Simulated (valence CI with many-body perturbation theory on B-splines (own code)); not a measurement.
Cf LXXV: one-electron terms

Method: valence CI with perturbative core correlation (CI+MBPT): six valence electrons over a frozen Dirac-Fock core [Ar], a basis of 7 s, 7 p, 8 d, 6 f, 4 g, 1 h functions for each j, with the one-electron correlation potential Σ1, the two-electron term Σ2, the three-electron term Σ3, Breit, model QED; selected CI, second order for the rest, scaled by the run's own slope (own B-spline code, finite nucleus).

The last digits are not significant, and no measured levels were compared; by estimate large intervals hold to a few tenths of a per cent, small ones and those within an open d or f shell to about a per cent. Among the levels kept, up to 600 cm⁻¹ of a level comes from second order outside the variational space, and about a tenth of that is noise between levels of different J, which matters for small intervals. The list stops below the first excitations out of the core. Only levels of the ground parity were solved; by the run's estimate the other parity begins above the list, which can be wrong where configurations are misplaced.

These are the spectroscopic orbitals of the CI (the correlating ones are not listed), shaped by the core and the other valence electrons. h is the expectation value of the core's Dirac-Fock operator, without the valence repulsion; Σ1 is computed up to l = 3 at one energy for each symmetry, that of its lowest orbital but kept below the first core excitation, so for empty shells it is not the orbital's own correlation shift; Breit and QED include the response of the core, and the two lowest orbitals of each symmetry also the frequency dependence of Breit exchange, which makes a step in that column.

| Orbital | h (hartree) | Σ1 (cm⁻¹) | Breit (cm⁻¹) | QED (cm⁻¹) | ⟨r⟩ (bohr) |
| --- | --- | --- | --- | --- | --- |
| 4s1/2 | -246.57 | -9490 | 48877 | 38700 | 0.2519 |
| 5s1/2 | -151.2 | -3601 | 23348 | 19073 | 0.4115 |
| 6s1/2 | -102.08 | -1798 | 12654 | 10635 | 0.6121 |
| 4p1/2 | -241.49 | -11680 | 77402 | 6287 | 0.2455 |
| 5p1/2 | -148.68 | -4274 | 37809 | 3149 | 0.4071 |
| 6p1/2 | -100.65 | -2122 | 20460 | 1771 | 0.6096 |
| 4p3/2 | -221.43 | -9696 | 36622 | 7547 | 0.2700 |
| 5p3/2 | -138.86 | -3843 | 18559 | 3879 | 0.4373 |
| 6p3/2 | -95.131 | -1962 | 12110 | 2218 | 0.6461 |
| 3d3/2 | -394.96 | -23407 | 91203 | -4671 | 0.1175 |
| 4d3/2 | -215.09 | -11967 | 34842 | -1123 | 0.2512 |
| 5d3/2 | -135.75 | -4719 | 17158 | -462 | 0.4234 |
| 3d5/2 | -384.32 | -18131 | 49301 | 459 | 0.1225 |
| 4d5/2 | -210.89 | -10684 | 19046 | 714 | 0.2573 |
| 5d5/2 | -133.63 | -4112 | 9395 | 437 | 0.4309 |
| 4f5/2 | -205.36 | -28775 | 6787 | -1334 | 0.2262 |
| 5f5/2 | -131.06 | -11204 | 3025 | -632 | 0.4027 |
| 4f7/2 | -203.72 | -19756 | 1648 | -409 | 0.2291 |
| 5f7/2 | -130.19 | -7746 | 925 | -163 | 0.4061 |
| 5g7/2 | -128.65 |  | 622 | -214 | 0.3607 |
| 5g9/2 | -128.21 |  | 32.0 | 23.2 | 0.3626 |

Among the shells of the start configuration 3d6, Σ1 is largest in size for 3d3/2, where it is 0.027 % of h.

Lowest root of each symmetry, sizes in configuration state functions:

```json
{"J": "0", "Parity": "even", "Roots": "3", "Reference": "26", "Variational": "15047", "Second order": "45106", "Change by selected CI (cm⁻¹)": "-43531", "Change by second order (cm⁻¹)": "-6"}
{"J": "1", "Parity": "even", "Roots": "3", "Reference": "60", "Variational": "30414", "Second order": "117263", "Change by selected CI (cm⁻¹)": "-35721", "Change by second order (cm⁻¹)": "-43"}
{"J": "2", "Parity": "even", "Roots": "4", "Reference": "86", "Variational": "30845", "Second order": "155110", "Change by selected CI (cm⁻¹)": "-37490", "Change by second order (cm⁻¹)": "-264"}
{"J": "3", "Parity": "even", "Roots": "4", "Reference": "88", "Variational": "28835", "Second order": "48021", "Change by selected CI (cm⁻¹)": "-33479", "Change by second order (cm⁻¹)": "-496"}
{"J": "4", "Parity": "even", "Roots": "4", "Reference": "77", "Variational": "30552", "Second order": "186547", "Change by selected CI (cm⁻¹)": "-35367", "Change by second order (cm⁻¹)": "-440"}
{"J": "5", "Parity": "even", "Roots": "2", "Reference": "52", "Variational": "28760", "Second order": "39490", "Change by selected CI (cm⁻¹)": "-34163", "Change by second order (cm⁻¹)": "-502"}
{"J": "6", "Parity": "even", "Roots": "2", "Reference": "31", "Variational": "29122", "Second order": "25714", "Change by selected CI (cm⁻¹)": "-34267", "Change by second order (cm⁻¹)": "-211"}
```

The calculation behind this took 4.5 min of wall time on one thread of Intel Xeon at 2.3 GHz. The host was shared with other jobs.
